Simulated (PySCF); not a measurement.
H₄BN, charge +1, doublet, at a GFN2-xTB geometry (a state made from the parent by changing its charge; the spin is typed, not shown lowest).

The PySCF input:
```python
from pyscf import gto, scf, dft

mol = gto.M(
    atom='''
B    -0.73130621    0.03665242   -0.00704812
N     0.60086384   -0.03011476    0.00579095
H    -1.51017053   -0.84599977   -0.16863775
H    -1.42098447    0.99290666    0.14038813
H     1.23321839    0.75151551   -0.16929741
H     1.14842081   -0.87088115    0.19225095
''',
    basis='6-31g**',
    charge=1,
    spin=1,
    verbose=4,
)

mf = dft.UKS(mol)
mf.xc = 'pbe'
mf = mf.density_fit(auxbasis='def2-universal-jkfit')
mf.kernel()
```

**Question.** What is the computed total energy (DF-PBE/6-31G** in PySCF)?

**Answer.** -81.5275 Eh

**Question.** Estimate the nuclear repulsion energy that DF-PBE/6-31G** returns for this input.

**Answer.** 32.7147 Eh

**Question.** Predict the number of basis functions from DF-PBE/6-31G**.

**Answer.** 48

**Question.** Estimate the HOMO energy that DF-PBE/6-31G** returns for this input.

**Answer.** -15.25 eV

**Question.** Estimate the Mulliken (on the basis functions themselves) charges in atom order that DF-PBE/6-31G** returns for this input.

**Answer.** B1 0.22, N2 -0.35, H3 0.19, H4 0.19, H5 0.38, H6 0.38

**Question.** Predict the <S^2> from DF-PBE/6-31G**.

**Answer.** 0.754

These values belong to the state on which the SCF converged, which isn't shown to be the lowest.
